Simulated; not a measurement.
A set of 12 reactions (atomization), with CCSD(T)/CBS values in kJ/mol:

```
                                          reaction      ΔE
`C1[NH][GeH2][SiH2]1` → C• + Ge• + 7 H• + N• + Si•  3525.0
          `FB1N=CS1` → B• + C• + F• + H• + N• + S•  2587.6
`C[CH2][Al]([Cl])[Cl]` → Al• + 2 C• + 2 Cl• + 5 H•  3676.3
                    `CC(C)C(C)(C)C` → 7 C• + 16 H•  9148.9
         `CNB(Cl)Cl` → B• + C• + 2 Cl• + 4 H• + N•  3399.8
   `[F][GeH2][CH2][GeH3]` → C• + F• + 2 Ge• + 7 H•  3452.0
                   `FC1=CC=CC1` → 5 C• + F• + 5 H•  4959.2
                         `C=CC(C)C` → 5 C• + 10 H•  6064.4
                       `NCS` → C• + 5 H• + N• + S•  2678.3
      `C=C[SiH](Cl)Cl` → 2 C• + 2 Cl• + 4 H• + Si•  3381.5
                       `C=COCC` → 4 C• + 8 H• + O•  5228.7
      `O=[C](S)[GaH2]` → C• + Ga• + 3 H• + O• + S•  2209.3
```

Gas-phase electronic energies from the program, PBE0-D4/def2-TZVP geometries. CCSD(T)/CBS is the MP2 limit (def2-TZVPP, def2-QZVPP) plus CCSD(T) − MP2 in def2-TZVPP, frozen cores. This one scheme is used for every species, atoms too. Functionals use def2-TZVPP. B3LYP here is the variant with VWN-RPA as its local correlation; programs differ in this. No spin–orbit coupling; open shells (•) take unrestricted orbitals. Spin–orbit coupling would lower the free atoms: a little for Al, B, C, Cl, F, O, S, Si; clearly for Ga, Ge. For Ga, Ge outer-core shells are correlated without core-valence functions, so the limit isn't a true one: a few kJ/mol of doubt a bond, and 10 to 20 or more in all where bonds break to atoms. Scalar relativity is left out up to krypton. Each species was taken in one conformer, which may not be the lowest.

Task: Give the mean, mean absolute and largest difference (level minus CCSD(T)/CBS, kJ/mol) for: PBE-D4, PBE0-D4, B3LYP-D4, ωB97X-V, PBE, r2SCAN, PBE0, B3LYP, HF/def2-TZVPP, MP2/def2-TZVPP, SCS-MP2/def2-TZVPP, MP2/def2-QZVPP, HF/CBS(def2), CCSD/CBS(def2). (An estimate is asked.)

Result: The calculation gave: 
```
             level     mean  mean absolute  largest
            PBE-D4     90.7           95.9    205.8
           PBE0-D4     23.8           36.5     92.5
          B3LYP-D4     -4.5           16.0    -48.7
           ωB97X-V     12.1           12.1     30.7
               PBE     67.3           76.0    183.0
            r2SCAN      9.9           19.2     40.9
              PBE0      4.0           29.9    -78.4
             B3LYP    -42.1           42.1    -83.3
     HF/def2-TZVPP  -1109.8         1109.8  -2188.7
    MP2/def2-TZVPP    -35.7           44.9   -109.3
SCS-MP2/def2-TZVPP    -59.4           59.4   -128.7
    MP2/def2-QZVPP     23.2           35.2     88.7
      HF/CBS(def2)  -1104.8         1104.8  -2181.9
    CCSD/CBS(def2)    -63.5           63.5   -102.1
```

The largest T1 diagnostic in the set is 0.018, for Al• (customary mark 0.045).

CCSD(T)/CBS is a level of theory with its own doubt, and the functionals carry their triple-zeta basis error, so these figures describe this set and don't rank the functionals.

Wall-clock times of runs on species here (6 to 23 atoms): PBE-D4/def2-TZVPP single point (12 runs), 0.9 to 13 s each on 2 to 4 threads, plus one NVIDIA H100 GPU for one of the runs; PBE0-D4/def2-TZVPP single point (12 runs), 1.1 to 14 s each on 2 to 4 threads, plus one NVIDIA H100 GPU for one of the runs; wB97X-V/def2-TZVPP single point (12 runs), 2.5 to 30 s each on 2 to 4 threads, plus one NVIDIA H100 GPU for one of the runs; MP2/def2-QZVPP single point (12 runs), 4.8 to 93 s each on 2 to 4 threads, plus one NVIDIA H100 GPU for 2 of the runs; CCSD(T)/def2-TZVPP single point (12 runs), 3.4 s to 17 min each on 2 to 4 threads, plus one NVIDIA H100 GPU for 2 of the runs; PBE0-D4/def2-TZVP vibrational analysis (8 runs), 40 s to 6.3 min each on 2 to 4 threads. They ran on various AMD EPYC, Arm Neoverse and Intel Xeon processors (where recorded). Some hosts and some GPUs were shared, and the program was a development build.
